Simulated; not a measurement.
Bk+, 96 electrons, occupied as [Rn] 5f9 7s1. All-electron calculation, scalar-relativistic Kohn-Sham, PBE, spin-polarised, spherical densities, finite nucleus; open shells are filled with parallel spins first (spin-orbit coupling, left out, can overturn this in heavy ions); Fermi nuclear charge, rms radius 5.82 fm (estimated from 0.836 A^(1/3) + 0.57 fm). Program: a radial shooting solver on a logarithmic mesh with Libxc functionals.

Normalised radial functions P(r) = r R(r), r in bohr:

| r | 7s up | 7s down | 5f down |
|---|---|---|---|
| 0.0009719 | 0.0259 | 0.0256 | 0.0000 |
| 0.001338 | 0.0310 | 0.0307 | 0.0000 |
| 0.001843 | 0.0364 | 0.0360 | 0.0000 |
| 0.002538 | 0.0416 | 0.0411 | 0.0000 |
| 0.003468 | 0.0454 | 0.0448 | 0.0000 |
| 0.004775 | 0.0465 | 0.0459 | 0.0000 |
| 0.006576 | 0.0426 | 0.0421 | 0.0000 |
| 0.009056 | 0.0310 | 0.0306 | 0.0001 |
| 0.01237 | 0.0103 | 0.0102 | 0.0004 |
| 0.01704 | -0.0197 | -0.0195 | 0.0012 |
| 0.02346 | -0.0515 | -0.0509 | 0.0035 |
| 0.03231 | -0.0688 | -0.0680 | 0.0100 |
| 0.04415 | -0.0510 | -0.0503 | 0.0262 |
| 0.06079 | 0.0110 | 0.0109 | 0.0648 |
| 0.08372 | 0.0822 | 0.0813 | 0.1430 |
| 0.1153 | 0.0829 | 0.0819 | 0.2716 |
| 0.1575 | -0.0232 | -0.0230 | 0.4186 |
| 0.2169 | -0.1301 | -0.1285 | 0.4922 |
| 0.2987 | -0.0532 | -0.0525 | 0.3442 |
| 0.4114 | 0.1469 | 0.1451 | -0.0762 |
| 0.562 | 0.1514 | 0.1493 | -0.5878 |
| 0.7739 | -0.1190 | -0.1178 | -0.9210 |
| 1.066 | -0.2959 | -0.2940 | -0.9147 |
| 1.468 | -0.0923 | -0.0992 | -0.6911 |
| 2.005 | 0.3116 | 0.2979 | -0.4342 |
| 2.761 | 0.5903 | 0.5822 | -0.2283 |
| 3.803 | 0.5603 | 0.5658 | -0.1015 |
| 5.237 | 0.3219 | 0.3263 | -0.0344 |
| 7.154 | 0.1117 | 0.1142 | -0.0083 |
| 9.853 | 0.0185 | 0.0209 | -0.0012 |

7s up: eigenvalue -9.648 eV, 6 radial nodes at r = 0.0139, 0.0580, 0.149, 0.325, 0.685, 1.58 bohr, <r> = 3.58 bohr, 90 % of the charge inside 5.20 bohr. 7s down (empty): eigenvalue -8.490 eV, 6 radial nodes at r = 0.0139, 0.0580, 0.149, 0.325, 0.684, 1.59 bohr, <r> = 3.62 bohr, 90 % of the charge inside 5.23 bohr. 5f down: eigenvalue -8.374 eV, 1 radial node at r = 0.392 bohr, <r> = 1.26 bohr, 90 % of the charge inside 2.08 bohr.

Run time: the calculation behind this took 0.48 s (wall time) on one thread (processor not recorded).
